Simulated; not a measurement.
Values are calculated unless marked as measured or tabulated.
Neutral thorium, configuration [Rn] 6d2 7s2. Level of theory: Dirac Kohn-Sham, BLYP, spin-unpolarised, spherical densities, finite nucleus; open shells fill j = l - 1/2 first; Fermi nuclear charge, rms radius 5.7848 fm (a radial shooting solver on a logarithmic mesh with Libxc functionals). Some entries of the table are withheld. Estimate them.

orbital  occ.  eigenvalue (hartree)  <1/r> (bohr^-1)  <r> (bohr)
1s1/2       2                   (1)            117.8     0.01411
2s1/2       2             -746.6209            29.66     0.05847
2p1/2       2             -720.1208            29.63     0.04745
2p3/2       4             -593.9452            22.22     0.05741
3s1/2       2             -187.0663            10.82      0.1521
3p1/2       2             -174.8726            10.73      0.1430
3p3/2       4             -145.9764            8.776      0.1610
3d3/2       4             -126.2471            8.679      0.1390
3d5/2       6             -120.3157            8.275      0.1443
4s1/2       2             -46.99131            4.632      0.3317
4p1/2       2             -41.50753            4.525      0.3303
4p3/2       4             -34.05960            3.850      0.3664
4d3/2       4             -25.20906            3.667      0.3643
4d5/2       6             -23.83126            3.526      0.3753
4f5/2       6             -12.22148            3.248      0.3677
4f7/2       8             -11.87026            3.195      0.3732
5s1/2       2             -10.32623            2.036      0.6982
5p1/2       2              -8.23339            1.925      0.7287
5p3/2       4              -6.52497            1.678      0.8078
5d3/2       4              -3.45110            1.452      0.9139
5d5/2       6              -3.19983            1.401      0.9423
6s1/2       2              -1.65848           0.8638       1.538
6p1/2       2              -1.05503           0.7645         (2)
6p3/2       4              -0.76715           0.6627         (3)
7s1/2       2              -0.15301           0.3068       4.110
6d3/2       2                   (4)           0.4193       3.096
6d5/2       0                   (5)           0.3954       3.283

Answer. 
(1) 1s1/2 eigenvalue (hartree): -4030.403
(2) 6p1/2 <r> (bohr): 1.721
(3) 6p3/2 <r> (bohr): 1.950
(4) 6d3/2 eigenvalue (hartree): -0.11274
(5) 6d5/2 eigenvalue (hartree): -0.09412

Run time: the calculation behind this needed 0.25 s of wall time on one thread (processor not recorded).
